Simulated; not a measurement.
Calculated with an electronic-structure code (gas phase, PBE0-D4/def2-TZVP geometries, no zero-point term in ΔE). CCSD(T)/CBS adds triple-zeta CCSD(T) − MP2 to the extrapolated MP2 energy (def2 sets, frozen cores). This one scheme is used for every species. Functionals use def2-TZVPP.

Consider the cleavage of the Al–Si bond: `[AlH2][SiH]1C[SiH2]N1` + `BS` → `B[S][AlH2]` + `C1[SiH2]N[SiH2]1`.

(1) Is it downhill or uphill in electronic energy at CCSD(T)/CBS, and by how much? (Best estimate.)

(2) What do these levels give: PBE-D4, ωB97X-V, B2PLYP, HF/def2-TZVPP, MP2/def2-TZVPP, CCSD/def2-TZVPP, HF/def2-QZVPP, MP2/def2-QZVPP, SCS-MP2/def2-QZVPP, HF/CBS(def2), MP2/CBS(def2), CCSD/CBS(def2)? (Best estimate.)

Largest T1 diagnostic among the species: 0.015.

## Answers

(1) Computed: Downhill: ΔE = -1.20 eV.

(2) The calculation gave: PBE-D4 -1.01, ωB97X-V -1.16, B2PLYP -1.20, HF/def2-TZVPP -1.30, MP2/def2-TZVPP -1.29, CCSD/def2-TZVPP -1.18, HF/def2-QZVPP -1.30, MP2/def2-QZVPP -1.31, SCS-MP2/def2-QZVPP -1.28, HF/CBS(def2) -1.30, MP2/CBS(def2) -1.32, CCSD/CBS(def2) -1.21 eV.

From PBE to PBE0 (25 % exact exchange), in def2-TZVPP and without D4, ΔE moves by −0.07 eV.

Wall times of runs on species here (5 to 13 atoms): PBE-D4/def2-TZVPP single point (4 runs), 0.66 to 4.4 s each; CCSD(T)/def2-TZVPP single point (4 runs), 1.5 s to 8.8 min each. They ran on 2 to 4 threads of various AMD EPYC and Arm Neoverse processors. The hosts were shared, and the program was a development build.
